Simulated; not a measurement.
## Abstraction of H: Ge2H6O + GeH3(SiH2) → Ge2H5O + SiH3(GeH3)

Species: Ge2H6O `[GeH3][O][GeH3]`, singlet; GeH3(SiH2), doublet; Ge2H5O `[GeH2][O][GeH3]`, doublet; SiH3(GeH3), singlet. A radical takes H: the energy is the difference in strength between the Ge–H bond broken and the Si–H bond made.

Shapes, held fixed at every level: PBE0-D4/def2-TZVP. Flexible molecules stand in one conformer, not always the lowest. Programs: an electronic-structure code. The zero-point and thermal change to 298 K, harmonic and unscaled (PBE0-D4/def2-TZVP), is +0.2 kJ/mol.

Problem. Estimate ΔH(298 K) of this reaction.

Solution. The highest level, CCSD(T)/def2-TZVPP, gives ΔH(298 K) = -15.9 kJ/mol; the levels span -23.0 to -12.4. The column of differences is taken from that level and isn't an error. No measured value is set beside it here. Open shells run unrestricted. Relativity is left out for Ge. Outer-core shells of Ge are correlated in most correlated rows, in sets that cover them unevenly. Core time is wall time times threads, on shared x86 and Arm servers, and rough.

| level | kind | ΔH(298 K) (kJ/mol) | less CCSD(T)/def2-TZVPP | core time (sum over the molecules) |
| --- | --- | --- | --- | --- |
| MP2/def2-SVP | perturbation theory | -12.4 | +3.5 | – |
| HF/def2-TZVPP | Hartree–Fock | -15.6 | +0.3 | – |
| SPW92/def2-TZVPP | LDA | -23.0 | -7.1 | 13 s |
| PBE0-D4/def2-TZVPP | global hybrid | -18.9 | -3.0 | 33 s |
| wB97X-V/def2-TZVPP | range-separated hybrid | -22.4 | -6.5 | 76 s |
| B2PLYP/def2-TZVPP | double hybrid | -22.8 | -6.9 | 55 s |
| CCSD(T)/def2-TZVPP | coupled cluster or CI | -15.9 | 0.0 | 27 min |

Time and hardware: 28 timed runs behind this (inputs of 7 to 9 atoms) took 0.45 s to 4.6 min of wall time each (median 5.8 s), on 2 to 4 threads of various AMD EPYC and Arm Neoverse processors (where recorded), plus one NVIDIA H100 GPU for one of the runs. Some hosts and some GPUs were shared, so the times are rough. The program was a development build.
